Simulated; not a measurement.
Results of a calculation; reference values are marked as such.
The berkelium ion Bk+, 96 electrons, occupied as [Rn] 5f9 7s1.

Code: a radial shooting solver on a logarithmic mesh with Libxc functionals. Model: non-relativistic Kohn-Sham, PBE, spin-polarised, spherical densities, point nucleus; open shells are filled with parallel spins first (spin-orbit coupling, left out, can overturn this in heavy ions); relativity is left out, which matters for an element this heavy.

Energy parts (eV):
| part | energy |
|---|---|
| total | -791974.33 |
| kinetic | 791823.27 |
| electron-nucleus | -1878710.83 |
| Hartree | 307841.67 |
| exchange-correlation | -12928.44 |

Orbitals (lengths in bohr, moments of r in powers of bohr; r(90%) holds 90 % of the orbital's charge):
| orbital | occ. | eigenvalue (eV) | r(90%) |
|---|---|---|---|
| 1s up | 1 | -112136.5 | 0.0277 |
| 1s down | 1 | -112136.5 | 0.0277 |
| 2s up | 1 | -19660.74 | 0.0996 |
| 2s down | 1 | -19660.67 | 0.0996 |
| 2p up | 3 | -19056.91 | 0.0884 |
| 2p down | 3 | -19056.87 | 0.0884 |
| 3s up | 1 | -5041.696 | 0.235 |
| 3s down | 1 | -5040.827 | 0.235 |
| 3p up | 3 | -4742.809 | 0.227 |
| 3p down | 3 | -4742.010 | 0.227 |
| 3d up | 5 | -4184.345 | 0.203 |
| 3d down | 5 | -4183.758 | 0.203 |
| 4s up | 1 | -1307.368 | 0.485 |
| 4s down | 1 | -1307.046 | 0.485 |
| 4p up | 3 | -1166.756 | 0.488 |
| 4p down | 3 | -1166.410 | 0.488 |
| 4d up | 5 | -903.8788 | 0.491 |
| 4d down | 5 | -903.4596 | 0.491 |
| 4f up | 7 | -537.5548 | 0.485 |
| 4f down | 7 | -536.8858 | 0.485 |
| 5s up | 1 | -288.4824 | 0.977 |
| 5s down | 1 | -285.6473 | 0.976 |
| 5p up | 3 | -232.2405 | 1.02 |
| 5p down | 3 | -229.2892 | 1.02 |
| 5d up | 5 | -132.9573 | 1.15 |
| 5d down | 5 | -129.7946 | 1.15 |
| 5f up | 7 | -18.2381 | 1.76 |
| 5f down | 2 | -15.1970 | 1.82 |
| 6s up | 1 | -43.8243 | 2.25 |
| 6s down | 1 | -41.8110 | 2.28 |
| 6p up | 3 | -28.4942 | 2.58 |
| 6p down | 3 | -26.8760 | 2.62 |
| 7s up | 1 | -8.0463 | 6.06 |

The highest occupied level is 7s up at -8.046 eV. Summed over all electrons, <r^2> = 76.99 bohr^2, which gives a Langevin (diamagnetic) susceptibility term of -61 x 10^-6 cm^3/mol. Spin moment in Bohr magnetons: 6. The density falls to 0.001 e/bohr^3 at r = 4.65 bohr. The electron density at the nucleus is 6.6e+05 e/bohr^3. The spin density at the nucleus is 10.68 e/bohr^3 (1s 0.02, 2s -0.34, 3s -0.82, 4s 0.08, 5s -3.19, 6s 4.08, 7s 10.84).

Timing: the run behind this took 0.3 s of wall time on one thread (processor not recorded).
